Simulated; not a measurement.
Consider the redistribution: `O[SiH2][Si](O)(F)F` + `[CH3][Zn][CH2]S` → `O[SiH2][SiH](O)F` + `[CH3][Zn][CH](F)S`.

Calculated with an electronic-structure code (gas phase, PBE0-D4/def2-TZVP geometries, no zero-point term in ΔE). CBS: MP2 limit from def2 TZ/QZ plus the TZ coupled-cluster correction, frozen cores. DFT in def2-TZVPP. B3LYP here is the variant with VWN-RPA as its local correlation; programs differ in this. Scalar relativity is left out up to krypton. Each species was taken in one conformer, which may not be the lowest.

| level | ΔE (kJ/mol) | difference from CCSD(T)/CBS |
| --- | --- | --- |
| PBE-D4 | 225.8 | -26.9 |
| r2SCAN-D4 | 242.2 | -10.5 |
| r2SCAN | 242.1 | -10.6 |
| B3LYP | 238.9 | -13.8 |
| HF/def2-TZVPP | 258.6 | 5.9 |
| MP2/def2-TZVPP | 261.7 | 9.0 |
| CCSD(T)/def2-TZVPP | 250.6 | -2.1 |
| SCS-MP2/def2-QZVPP | 258.4 | 5.7 |
| HF/CBS(def2) | 261.5 | 8.8 |
| MP2/CBS(def2) | 263.8 | 11.1 |
| CCSD(T)/CBS | 252.7 | 0 |

Largest T1 diagnostic among the species: 0.014.

From PBE to PBE0 (25 % exact exchange), in def2-TZVPP and without D4, ΔE moves by +12.8 kJ/mol.

Wall times of runs on species here (10 atoms): PBE-D4/def2-TZVPP single point (4 runs), 1.7 to 2.8 s each; CCSD(T)/def2-TZVPP single point (2 runs), 80 s to 4.9 min each. They ran on 4 threads of various AMD EPYC, Arm Neoverse and Intel Xeon processors (where recorded). Some hosts were shared, and the program was a development build.
